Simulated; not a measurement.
Consider the hydrogenolysis of the Si–O bond: `C[SiH](O)CF` + H₂ → `C[SiH2]CF` + H₂O.

Gas-phase electronic energies from the program, PBE0-D4/def2-TZVP geometries. CBS: MP2 limit from def2 TZ/QZ plus the TZ coupled-cluster correction, frozen cores. This one scheme is used for every species. Functionals use def2-TZVPP. One conformer a species, not always the lowest.

`C[SiH](O)CF`:

Z-matrix (Å, degrees):
```
C
Si 1 1.860
H 1 1.094 2 110.7
H 1 1.092 2 110.9 3 120.0
H 1 1.093 2 110.9 3 -119.6
O 2 1.649 1 112.4 3 -174.5
C 2 1.893 1 109.2 3 63.8
H 2 1.486 1 111.6 3 -56.0
H 6 0.959 2 117.1 1 -65.7
F 7 1.402 2 108.6 1 60.9
H 7 1.095 2 112.0 1 179.7
H 7 1.096 2 112.7 1 -58.6
```

H₂:

Z-matrix (Å, degrees):
```
H
H 1 0.746
```

`C[SiH2]CF`:

Z-matrix (Å, degrees):
```
C
Si 1 1.866
H 1 1.092 2 111.1
H 1 1.093 2 111.0 3 -120.4
H 1 1.092 2 110.1 3 119.9
C 2 1.896 1 110.5 3 -177.3
H 2 1.488 1 110.8 3 -56.7
H 2 1.491 1 111.4 3 64.3
F 6 1.395 2 110.1 1 56.9
H 6 1.096 2 111.3 1 -62.7
H 6 1.095 2 111.7 1 177.0
```

H₂O:

Cartesian coordinates in Å:
```
O 0.377 0.006 -0.097
H -0.220 0.754 -0.028
H -0.156 -0.760 0.125
```

| level | ΔE (kJ/mol) |
| --- | --- |
| revPBE-D4 | 74.3 |
| SCS-MP2/def2-TZVPP | 79.8 |

Task: What does CCSD(T)/CBS give? (Estimate.)

Result: The calculation gave: +76.8 kJ/mol. The listed levels differ from it by -2.5, 3.0 kJ/mol.

Largest T1 diagnostic among the species: 0.011.

From r2SCAN to r2SCAN0 (25 % exact exchange), in def2-TZVPP and without D4, ΔE moves by −3.0 kJ/mol. Leaving LDA and LC-ωPBE aside and taking each functional with its dispersion term where it has one, the values, not all of them listed here, spread over 11.7 kJ/mol, from HSE06-D4 to r2SCAN-D4. LDA lies +6.6 kJ/mol from PBE without D4. The D4 term adds +5.8 kJ/mol with B3LYP and +3.2 kJ/mol with PBE0; it sums over pairs of atoms, weighted by their polarisabilities, and B3LYP, whose exchange is more repulsive, gets the larger term.

B3LYP here is the variant with VWN-RPA as its local correlation; programs differ in this.

CCSD(T)/CBS has its own doubt, a few kJ/mol and more with outer-core shells, so smaller differences from it don't rank the levels.

Wall times of runs on species here (2 to 12 atoms): revPBE-D4/def2-TZVPP single point (4 runs), 0.1 to 2.7 s each; PBE-D4/def2-TZVPP single point (4 runs), 0.1 to 3.5 s each; r2SCAN-D4/def2-TZVPP single point (4 runs), 0.2 to 7 s each; LC-wPBE/def2-TZVPP single point (2 runs), 3.3 to 3.6 s each; CCSD(T)/def2-TZVPP single point (4 runs), 0.1 s to 8.8 min each; PBE0-D4/def2-TZVP vibrational analysis (4 runs), 0.15 s to 3.1 min each. They ran on 2 to 4 threads of Arm Neoverse V1 or Intel Xeon Platinum 8259CL (where recorded). Some hosts were shared, so the times are rough. The program was a development build.
